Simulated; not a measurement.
Values are calculated unless marked as measured or tabulated.
Charge is removed step by step from the 5d down level of neutral polonium, starting from [Xe] 4f14 5d(up 5, down 5) 6s2 6p4. Code: a radial shooting solver on a logarithmic mesh with Libxc functionals. Model: non-relativistic Kohn-Sham, TPSS, spin-polarised, spherical densities, point nucleus; open shells are filled with parallel spins first (spin-orbit coupling, left out, can overturn this in heavy ions); meta-GGA in the generalised Kohn-Sham scheme; relativity is left out, which matters for an element this heavy.

removed (e)  E - E(0) (eV)  eigenvalue (eV)  E minus straight line (eV)
0                    0.000          -37.670                       0.000
0.1                  3.828          -38.901                      -0.579
0.2                  7.781          -40.151                      -1.034
0.3                 11.859          -41.419                      -1.362
0.4                 16.065          -42.704                      -1.564
0.5                 20.401          -44.006                      -1.635
0.6                 24.867          -45.324                      -1.576
0.7                 29.466          -46.656                      -1.385
0.8                 34.199          -48.003                      -1.059
0.9                 39.067          -49.365                      -0.598
1                   44.072          -50.739                       0.000

Removing the whole electron costs 44.072 eV by Delta-SCF, against 37.670 eV from minus the eigenvalue at the starting occupation. Slater's transition state (half an electron removed) gives 44.006 eV. Integrating minus the eigenvalue over the occupation (Janak's theorem) gives 44.072 eV. The mean slope of the eigenvalue, de/dn, is 13.1 eV per electron.

Timing: 11 timed runs behind this needed 0.23 to 0.27 s of wall time each (median 0.25 s), on one thread (processor not recorded).
